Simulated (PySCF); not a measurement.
Dipole moment and polarisability of `FCc1ccc(Cl)o1`

Species: C₅H₄ClFO.
Structure used (PBE0-D3(BJ)/def2-SVP), in Å, numbered top down from 1:
```xyz
12
C5H4ClFO angstrom
F      2.333    0.738    1.218
C      1.901    0.340   -0.027
C      0.452    0.056   -0.046
C     -0.278   -1.097    0.014
C     -1.653   -0.717    0.010
C     -1.641    0.647   -0.047
Cl    -2.899    1.784   -0.088
O     -0.392    1.124   -0.083
H      2.142    1.142   -0.744
H      2.446   -0.572   -0.317
H      0.125   -2.107    0.060
H     -2.533   -1.354    0.043
```

Level: CAM-B3LYP/def2-SVPD (PySCF), static field, nuclei fixed, core orbitals frozen in the response. The polarisability tensor in these axes (au):

```
x   96.98 -8.30  1.35
y   -8.30 78.82 -0.61
z    1.35 -0.61 51.86
```

Question: What are the eigenvalues, a third of the trace, and Δα (Δα² = ½Σ(αi − αj)² over the three pairs)?

Answer: Principal values 51.82, 75.60 and 100.25 au; mean 75.89 au = 11.25 Å³ = 12.51 × 10⁻⁴⁰ C²·m²/J; Δα = 41.94 au (55 % of the mean).

Question: What is the dipole moment, and where does it point?

Answer: (-0.16, -2.08, -1.54) D, 2.59 D in size, pointing from the negative to the positive side. Measured along this direction, the outermost atoms are F1 at the negative end and H11 at the positive end.

Question: Find the Langevin capture rate constant for H3+ (3.023 u) meeting this molecule (133.993 u), k = 2.342 × 10⁻⁹ cm³/s × √(α in Å³ / reduced mass in u).

Answer: The reduced mass is 2.96 u, so k = 4.57 × 10⁻⁹ cm³/s. The formula leaves out the permanent dipole, which adds to the capture rate.

Question: What depolarisation ratio follows for Rayleigh scattering of linearly polarised light, taking the static tensor?

Answer: ρ = 3Δα²/(45ᾱ² + 4Δα²) = 5278.1/(259142 + 7037.4) = 0.0198.

Question: Molar refractivity from α?

Answer: Lorentz–Lorenz: R = (4π/3)N_A α = 2.5225 cm³/(mol·Å³) × 11.25 Å³ = 28.4 cm³/mol, in the limit of long wavelengths.

One conformer (not necessarily the lowest) at the PBE0-D3(BJ)/def2-SVP geometry, without solvent, vibrations or thermal averaging.

Run time: the TDDFT CAM-B3LYP/def2-SVPD run behind this (12 atoms in its input) took 71 s (wall time) on one thread of Arm Neoverse N1, with a peak memory of 0.95 GiB. The host was shared, so the time is rough.
